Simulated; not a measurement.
Total energies of [FeCp(CO)2(N2)]+ (C7H5FeN2O2⁺) from the program at PBE0-D4/def2-TZVP, gas phase (1 Eh = 27.2114 eV = 2625.5 kJ/mol). The reference geometry is relaxed at PBE-D4/def2-SVP.

```json
{"state": "charge 1 singlet", "geometry": "reference", "energy (Eh)": "-1792.64205"}
{"state": "charge 2 doublet", "geometry": "reference", "energy (Eh)": "-1792.14865"}
{"state": "charge 2 doublet", "geometry": "relaxed at PBE-D4/def2-SVP", "energy (Eh)": "-1792.16530"}
{"state": "charge 1 triplet", "geometry": "relaxed at PBE-D4/def2-SVP", "energy (Eh)": "-1792.60700"}
```

Single mean-field runs in def2-TZVP are fitted with def2-universal-jkfit.

Problem. Work out the vertical ionisation energy to the doublet.

Solution. E(charge 2 doublet) − E(charge 1 singlet) = -1792.14865 − (-1792.64205) = 0.49340 Eh = 13.43 eV. For comparison, −ε of the highest occupied level is 12.40 eV at this level, 1.03 eV less.

Problem. How much does the charge 2 doublet relax, and what is the adiabatic ionisation energy?

Solution. Relaxation: -1792.14865 − (-1792.16530) = 0.01665 Eh = 0.45 eV. Adiabatic ionisation energy: 0.47675 Eh = 12.97 eV, without zero-point energy. 

Problem. Which of the charge 1 states is lowest, and how far above it are the others?

Solution. The singlet. triplet: -1792.60700 − (-1792.64205) = 0.03505 Eh = 92.0 kJ/mol. A quintet, which d6 allows, wasn't run and may lie lower.

Timing: 4 timed runs behind this (PBE0-D4/def2-TZVP single point; inputs of 17 atoms) needed 2.8 to 10 s of wall time each, on one NVIDIA H100 GPU, with 2 threads of AMD EPYC 7R13. Launch command: `dft run in.yaml --threads 2 --pin off --events-out ev --progress --plain --max-ram 22528MiB --backend cuda --devices 0, --max-vram 18GiB`. The hosts and some GPUs were shared with other jobs. The program was a development build.
